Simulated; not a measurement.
Reactions of CH3BOSe, SMILES `B[Se]C=O`.

Isolated molecules relaxed with PBE0-D4/def2-TZVP; ΔE leaves out vibrations. CCSD(T)/CBS is the MP2 limit (def2-TZVPP, def2-QZVPP) plus CCSD(T) − MP2 in def2-TZVPP, frozen cores. This one scheme is used for every species, atoms too. DFT in def2-TZVPP. B3LYP here is the variant with VWN-RPA as its local correlation; programs differ in this. Open shells (•) are unrestricted, without spin–orbit coupling. Spin–orbit coupling would lower the free atoms: a little for B, C, O; clearly for Se. Bonds to Ge, Se are less sure, by a few kJ/mol each and by 10 to 20 or more in all where they break to atoms, as the def2 sets lack core-valence functions. Scalar relativity is left out up to krypton. Each species was taken in one conformer, which may not be the lowest. Close contacts that the SMILES don't draw, and that count in the energies: Se···B 2.31 Å in `BC(O)=[Se]`.

| reaction | CCSD(T)/CBS(def2) (eV) |
| --- | --- |
| `B[Se]C=O` → B• + C• + 3 H• + O• + Se• | 26.69 |
| `B[Se]C=O` + `FC([SiH3])S` → `BSC(F)[SiH3]` + `O=C[SeH]` | ? |
| `B[Se]C=O` + `C=C(S)Cl` → `BSC(=C)Cl` + `O=C[SeH]` | ? |
| `B[Se]C=O` + `CO[SiH2][AlH2]` → `O=C[SeH]` + `BCO[SiH2][AlH2]` | ? |
| `B[Se]C=O` + `C[SiH](C)[GeH3]` → `B[SiH](C)C` + `O=C[Se][GeH3]` | 0.76 |
| `B[Se]C=O` → `BC(O)=[Se]` | 0.72 |
| `B[Se]C=O` + `C[SiH3]` → `C[SiH2][Se]C=O` + BH₃ | 0.36 |
| `B[Se]C=O` + H₂ → `B[SeH]` + `C=O` | -0.21 |
| `B[Se]C=O` + `[SiH3]Cl` → `B[Se][SiH2]Cl` + `C=O` | -0.63 |
| `B[Se]C=O` + fluoromethane → `B[Se]CF` + `C=O` | 0.43 |

Question: Fill in the missing values. (An estimate is asked.)

Answer: The calculation gave: `B[Se]C=O` + `FC([SiH3])S` → `BSC(F)[SiH3]` + `O=C[SeH]`: 0.00 eV; `B[Se]C=O` + `C=C(S)Cl` → `BSC(=C)Cl` + `O=C[SeH]`: -0.04 eV; `B[Se]C=O` + `CO[SiH2][AlH2]` → `O=C[SeH]` + `BCO[SiH2][AlH2]`: +1.05 eV.

Largest T1 diagnostic: 0.019, for `BC(O)=[Se]`.

Wall times of runs on species here (2 to 14 atoms): PBE0-D4/def2-TZVPP single point (22 runs), 0.05 to 4.8 s each on 2 to 4 threads, plus one NVIDIA H100 GPU for one of the runs; PBE0-D4/def2-TZVP vibrational analysis (16 runs), 0.15 s to 3.5 min each on 2 to 4 threads. They ran on various AMD EPYC, Arm Neoverse and Intel Xeon processors (where recorded). Some hosts and some GPUs were shared with other jobs. The program was a development build.
